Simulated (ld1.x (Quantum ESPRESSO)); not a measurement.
# Building the RRKJ potential for Fe (PBE, scalar-relativistic).

ld1.x (Quantum ESPRESSO) 7.5 input, shortened:

```
&input
   title='Fe', zed=26., rel=1, dft='PBE', iswitch=3,
   config='[Ar] 3d6 4s1 4p0 4f-2'
 /
 &inputp
   pseudotype=2, tm=.false., rho0=0.01, lloc=-1, rcloc=1.50,
   nlcc=.true., new_core_ps=.true., rcore=0.65
 /
4
4S  1  0   1.00   0.00  1.70  1.70  0.0
3P  2  1   6.00   0.00  0.80  0.80  0.0
3D  3  2   6.00   0.00  1.65  1.65  0.0
4F  4  3  -2.00   0.20  1.40  1.40  0.0
 &test
   configts(1)='3p6 3d6 4s1 4p0'
 /
```

All-electron outer shells of the reference configuration (PBE, scalar-relativistic, ld1.x):

```csv
shell,level (eV),outermost node (bohr),outermost maximum (bohr)
3s,-102.54,0.33,0.70
3p,-68.58,0.30,0.72
3d,-15.96,–,0.71
4s,-12.33,1.00,2.29
4p,-7.34,1.09,2.83
```

Is a potential produced?

No. ld1.x (Quantum ESPRESSO) 7.5 stopped with "compute_chi: n is too large": the Bessel-function wave could not be built (negative determinant in compute_phi), and the routine for χ then failed on it.

Run time: the run behind this lasted 0.09 s of wall time on one thread (processor not recorded).
